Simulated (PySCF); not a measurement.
# germanium hydride cages (EH)n: computed trends

3 gas-phase species were relaxed and their properties computed with ωB97X-D3(BJ)/def2-SVP // PBE-D3(BJ)/def2-SVP (PySCF). The level after // gave the geometry. Delta-SCF ions had no search for a lower state. 

Orbital energies are measured against the vacuum level. The ionisation energy is E(N − 1) − E(N) at the parent's geometry.

A: [3]prismane cage Ge6H6 `[GeH]12[GeH]3[GeH]1[GeH]1[GeH]2[GeH]31` (12 atoms, charge 0, multiplicity 1)
B: [4]prismane cage Ge8H8 `[GeH]12[GeH]3[GeH]4[GeH]1[GeH]1[GeH]2[GeH]3[GeH]41` (16 atoms, charge 0, multiplicity 1)
C: [5]prismane cage Ge10H10 `[GeH]12[GeH]3[GeH]4[GeH]1[GeH]1[GeH]2[GeH]2[GeH]3[GeH]4[GeH]12` (20 atoms, charge 0, multiplicity 1)

| species | HOMO (eV) | LUMO (eV) | HOMO–LUMO gap (eV) | vertical ionisation energy (Delta-SCF) (eV) | dipole moment (D) |
|---|---|---|---|---|---|
| A | -7.98 | 0.70 | 8.68 | 7.75 | 0.00 |
| B | -8.06 | 0.42 | 8.47 | 7.76 | 0.00 |
| C | -8.48 | 0.25 | 8.73 | 8.18 | 0.01 |

The HOMO runs from -8.48 eV (C) to -7.98 eV (A), a spread of 0.50 eV. The LUMO runs from 0.25 eV (C) to 0.70 eV (A), a spread of 0.45 eV. These LUMOs lie above the vacuum level, so their energies, and the gaps with them, depend on the basis, which has no diffuse functions. The HOMO–LUMO gap runs from 8.47 eV (B) to 8.73 eV (C), a spread of 0.26 eV. The vertical ionisation energy (Delta-SCF) runs from 7.75 eV (A) to 8.18 eV (C), a spread of 0.43 eV. The dipole moment of a regular prism is zero by symmetry, and the 0.01 D of C is left over from a slightly uneven relaxed geometry. The vertical ionisation energy (Delta-SCF) plus ε(HOMO) averages -0.28 eV, a measure of how far orbital energies of this functional are from removal energies.

PBE-D3(BJ)/def2-SVP (PySCF) minus the first level at the same geometries, species by species (eV):

| species | HOMO–LUMO gap |
|---|---|
| A | -5.42 |
| B | -5.33 |
| C | -5.29 |

The mean shift of the HOMO–LUMO gap is -5.35 eV.

Limits: lone species in the gas phase, one start for each with no search for lower structures at the DFT level, no frequency check at the DFT level, no zero-point, thermal or spin–orbit terms unless named.

Codes: PySCF.
